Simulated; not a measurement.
Two isomers of C3H5FOSi: A = `C/C(F)=C1\O[SiH2]1`, B = `CC1(F)[SiH2]C1=O`.

Calculated with an electronic-structure code (gas phase, PBE0-D4/def2-TZVP geometries, no zero-point term in ΔE). CCSD(T)/CBS adds triple-zeta CCSD(T) − MP2 to the extrapolated MP2 energy (def2 sets, frozen cores). Functionals use def2-TZVPP. B3LYP here is the variant with VWN-RPA as its local correlation; programs differ in this.

A:

Z-matrix (Å, degrees):
```
C
C 1 1.477
H 1 1.094 2 110.6
H 1 1.090 2 109.8 3 -120.4
H 1 1.094 2 110.6 3 119.3
F 2 1.349 1 114.3 3 -59.6
C 2 1.319 1 127.3 3 120.4
O 7 1.420 2 127.9 1 0.0
Si 7 1.763 2 169.2 1 180.0
H 9 1.477 7 122.3 2 81.3
H 9 1.477 7 122.3 2 -81.3
```

B:

```xyz
11

C    -0.249    1.201    0.677
C     0.237   -0.224    0.534
F     0.518   -0.780    1.749
Si   -0.567   -1.031   -1.030
C     1.188   -0.418   -0.592
O     2.354   -0.610   -0.738
H    -1.172    1.224    1.258
H    -0.440    1.662   -0.295
H     0.517    1.792    1.186
H    -1.735   -0.311   -1.595
H    -0.653   -2.504   -1.154
```

(1) Which is lower in electronic energy at CCSD(T)/CBS, and by how much? (Estimate.)

(2) Give E(B) − E(A) in kJ/mol with B2PLYP, B3LYP-D4, CCSD(T)/def2-TZVPP, ωB97M-V, CCSD/def2-TZVPP, B3LYP, PBE-D4. (Best estimate.)

Largest T1 diagnostic: 0.016.

## Answers

(1) The calculation gave: A, by 107.1 kJ/mol.

(2) The program gave: B2PLYP 106.1, B3LYP-D4 101.8, CCSD(T)/def2-TZVPP 103.8, ωB97M-V 105.4, CCSD/def2-TZVPP 108.9, B3LYP 104.7, PBE-D4 83.9. None reverses the order clearly.

In def2-TZVPP, CCSD(T) changes the Hartree–Fock value by −18.5 kJ/mol (the triples alone add −5.1 kJ/mol) and MP2 changes it by −13.4 kJ/mol. From PBE to PBE0 (25 % exact exchange), in def2-TZVPP and without D4, E(B) − E(A) moves by +10.9 kJ/mol.

Wall times of runs on species here (11 atoms): PBE-D4/def2-TZVPP single point (2 runs), 2.7 to 3.3 s each; PBE0-D4/def2-TZVPP single point (2 runs), 3.2 to 4 s each; B3LYP-D4/def2-TZVPP single point (2 runs), 5 to 6.5 s each; wB97M-V/def2-TZVPP single point (2 runs), 12 to 17 s each; PBE0-D4/def2-TZVP relaxation (2 runs), 37 to 80 s each; CCSD(T)/def2-TZVPP single point (2 runs), 3.9 to 5.6 min each. They ran on 4 threads of Arm Neoverse V1. The hosts were shared, so the times are rough. The program was a development build.
